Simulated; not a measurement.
Basis sets compared for trans-[TiBr2(acac)2]- (C₁₀H₁₄Br₂O₄Ti⁻). The state is a doublet with charge -1. Geometry r2SCAN-D4/def2-SVP. The program on 4 threads of AMD EPYC 7R13 on a shared host and a share (37 GiB) of an NVIDIA H100 80GB HBM3; times are rough, and most runs start from earlier orbitals.

```xyz
31

Br    0.890    0.154    2.377
Br   -0.925   -0.163   -2.455
C    -0.744    2.892    0.082
C    -0.260    4.294   -0.174
C    -2.032    2.658    0.600
C    -2.521    1.362    0.850
C    -3.907    1.155    1.402
C     0.740   -2.894   -0.096
C     0.271   -4.296    0.192
C     2.040   -2.656   -0.581
C     2.515   -1.361   -0.863
C     3.912   -1.150   -1.383
O     0.081    1.962   -0.200
O    -1.848    0.301    0.634
O    -0.108   -1.970    0.129
O     1.819   -0.306   -0.704
Ti   -0.018   -0.004   -0.042
H    -1.012    5.056    0.076
H     0.653    4.474    0.418
H     0.023    4.391   -1.235
H    -2.677    3.514    0.813
H    -4.444    2.100    1.568
H    -3.837    0.602    2.353
H    -4.483    0.523    0.706
H     1.035   -5.054   -0.028
H    -0.021   -4.368    1.253
H    -0.634   -4.503   -0.403
H     2.704   -3.508   -0.746
H     4.468   -2.090   -1.504
H     4.458   -0.489   -0.689
H     3.862   -0.625   -2.351
```

Single mean-field runs in def2-TZVP are fitted with def2-universal-jkfit. At PBE-D4/def2-SVP the highest occupied level of the charge -1 doublet lies above zero (up to 0.18 eV). The electron is either unbound and held by the finite basis, or the level is raised by self-interaction error.

```
           level  functions  energy (Eh)  HOMO (eV)  LUMO (eV)  wall time
 PBE-D4/def2-SVP        361   -6685.5428       0.18       0.83      5.5 s
PBE0-D4/def2-SVP        361   -6685.7676      -1.20       1.74      6.5 s
```

(1) Estimate the rows for PBE-D4/def2-TZVP (with forces), PBE0-D4/def2-TZVP.

Results:

(1) 
```csv
level,functions,energy (Eh),HOMO (eV),LUMO (eV),wall time
PBE-D4/def2-TZVP (with forces),659,-6687.0495,-0.10,0.54,5 s
PBE0-D4/def2-TZVP,659,-6687.2638,-1.37,1.52,8 s
```
